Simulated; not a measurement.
CH7InSi (`[SiH3][CH2][InH2]`). The species carries charge 0 and has multiplicity 1. In takes the def2 core potential.

Cartesian coordinates in Å:
```
Si -0.568 -0.940 1.012
C 0.706 -0.381 -0.222
In 0.209 1.508 -1.148
H -0.232 -2.243 1.651
H -1.898 -1.088 0.355
H -0.720 0.071 2.097
H 0.802 -1.134 -1.009
H 1.672 -0.274 0.278
H 0.757 2.971 -0.416
H -0.727 1.510 -2.598
```

Problem. List the harmonic frequencies (cm⁻¹, unscaled) at PBE0-D4/def2-TZVP. (Estimate.)

Solution. The calculation gave: 61, 106, 112, 340, 436, 484, 499, 595, 671, 747, 747, 934, 949, 956, 973, 977, 1386, 1810, 1813, 2201, 2202, 2204, 3065, 3131.

Problem. Is this a minimum?

Solution. Yes, all 24 modes are real.

Problem. Give the ideal-gas thermochemistry at 298.15 K and 1 bar (rigid rotor, harmonic oscillator; point group Cs, symmetry number 1).

Solution. Zero-point energy 163.9 kJ/mol; H(298) − E = 184.5 kJ/mol; entropy 351.1 J/(mol·K), of which translation 172.3, rotation 110.6, vibration 68.2; G(298) − E = 79.8 kJ/mol. Modes under 100 cm⁻¹ are hindered rotations or soft bends, so the harmonic entropy is rough.

Problem. Rotational constants (cm⁻¹)?

Solution. 0.5637, 0.05344, 0.05152.

Wall-clock times of runs on this molecule (10 atoms): PBE0-D4/def2-TZVP relaxation, 96 s; PBE0-D4/def2-TZVP vibrational analysis, 3.3 min. They ran on 2 threads of Arm Neoverse V1. The hosts were shared with other jobs. The program was a development build.
